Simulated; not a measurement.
Q: The lawrencium ion Lr3+, configuration [Rn] 5f13 7s1 (not the ground configuration). Calculated with a radial shooting solver on a logarithmic mesh with Libxc functionals: Dirac Kohn-Sham, LDA (Slater exchange, Perdew-Wang correlation), spin-unpolarised, spherical densities, finite nucleus; open shells fill j = l - 1/2 first; Fermi nuclear charge, rms radius 5.95 fm (estimated from 0.836 A^(1/3) + 0.57 fm).

Spin-orbit splittings of the eigenvalues, e(l+1/2) - e(l-1/2), with zeta = 2 splitting/(2l+1) and mean radii in bohr:

shell  occ.  splitting (eV)  zeta (eV)  <r> j=l-1/2  <r> j=l+1/2
2p        6            6823       4549      0.03734      0.04919
3p        6            1618       1078       0.1150       0.1361
3d       10           303.4      121.4       0.1165       0.1225
4p        6           445.2      296.8       0.2621       0.3020
4d       10           77.58      31.03       0.2948       0.3060
4f       14           21.94      6.268       0.2873       0.2926
5p        6           119.2      79.44       0.5492       0.6323
5d       10               ?          ?       0.6852       0.7130
5f       13           2.794     0.7982       0.9447       0.9726
6p        6           19.86      13.24        1.274        1.524
6d        0           1.473     0.5891        2.080        2.181
7p        0           3.237      2.158        3.120        3.571

Estimate the 5d splitting.

A: 17.48 eV (zeta = 6.994 eV).

The run behind this took 0.29 s on one thread of Arm Neoverse N1. The host was shared with other jobs, which can slow a run.
